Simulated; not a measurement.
vanadium atom (V), quartet (typed; the unrestricted solution is spin-contaminated).

The input:
Input:
```yaml
crystal:
  periodic: [false, false, false]
  atoms:
    - {symbol: V, position_ang: [0.00000000, 0.00000000, 0.00000000]}
basis:
  gaussian:
    orbitals: cc-pVDZ
hamiltonian:
  xc: b3lyp
magnetization: {spin_polarized: true, initial_magnetization: 3}
```

Task: What total energy does B3LYP/cc-pVDZ give?

Result: -943.927918 Ha

Task: Predict the number of basis functions from B3LYP/cc-pVDZ.

Result: 43

Task: What <S^2> does B3LYP/cc-pVDZ give?

Result: 4.021

Task: Roughly what does it cost on one core?

Result: roughly 20 core-seconds.
